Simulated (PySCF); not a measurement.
# Magnetisability: `[AsH2][SiH2]c1cccs1`, C4H7AsSSi

Geometry:
| atom | x (Å) | y (Å) | z (Å) |
| --- | --- | --- | --- |
| As1 | 3.203 | -0.037 | 0.572 |
| Si2 | 1.607 | -0.118 | -1.134 |
| C3 | -0.136 | 0.087 | -0.466 |
| C4 | -0.984 | -0.862 | 0.023 |
| C5 | -2.199 | -0.341 | 0.517 |
| C6 | -2.262 | 1.011 | 0.406 |
| S7 | -0.841 | 1.663 | -0.304 |
| H8 | 2.380 | -0.921 | 1.465 |
| H9 | 2.557 | 1.165 | 1.198 |
| H10 | 1.638 | -1.415 | -1.829 |
| H11 | 1.822 | 0.951 | -2.120 |
| H12 | -0.743 | -1.912 | 0.023 |
| H13 | -2.986 | -0.943 | 0.936 |
| H14 | -3.057 | 1.670 | 0.693 |

Theory: GIAO BHandHLYP/pcSseg-1 magnetisability, rotational g tensor and spin-rotation constants, non-relativistic, gas phase (PySCF). Geometry: GFN2-xTB.

The calculation is non-relativistic, which matters for the atoms heavier than Zn.

Task: How diamagnetic is it, and how anisotropic?

Result: Isotropic -1759 × 10⁻³⁰ J/T², or -105.9 × 10⁻⁶ cm³/mol; principal values -2324, -1507, -1445 × 10⁻³⁰ J/T², anisotropy 850 × 10⁻³⁰ J/T² (root of half the summed squared differences of the principal values). The susceptibility is in cgs units.

Task: Split it along the inertial axes a, b, c into diamagnetic and paramagnetic parts about the centre of mass, with the quadrupole moment.

Result: 
| axis | χ (10⁻⁶ cm³/mol) | diamagnetic (10⁻⁶ cm³/mol) | paramagnetic (10⁻⁶ cm³/mol) | summed x² of all electrons (Å²) | quadrupole Θ (D Å) |
| --- | --- | --- | --- | --- | --- |
| a | -101.9 | -554.0 | 452.0 | 440.5 | +0.13 |
| b | -87.2 | -2125.2 | 2038.0 | 70.1 | +3.45 |
| c | -128.6 | -2166.4 | 2037.8 | 60.4 | -3.58 |

Anisotropies 2χaa − χbb − χcc = +12.0 and 2χbb − χaa − χcc = +56.1 × 10⁻⁶ cm³/mol. Θ is traceless in Buckingham's convention.

Task: And the rotational g tensor?

Result: 
```
axis  rotational constant (GHz)        g  nuclear part  electronic part
   a                     2.8733  -0.0290        0.5812          -0.6102
   b                     0.5396  -0.0097        0.5070          -0.5166
   c                     0.5289  +0.0018        0.5082          -0.5064
```
Asymmetric top; isotopes 75As, 12C, 1H, 32S, 28Si; no vibrational averaging.

The PySCF run behind this (14 atoms in its input) took 81 s of wall time on one thread of Arm Neoverse N1, with a peak memory of 1 GiB. The host was shared, so the time is rough.
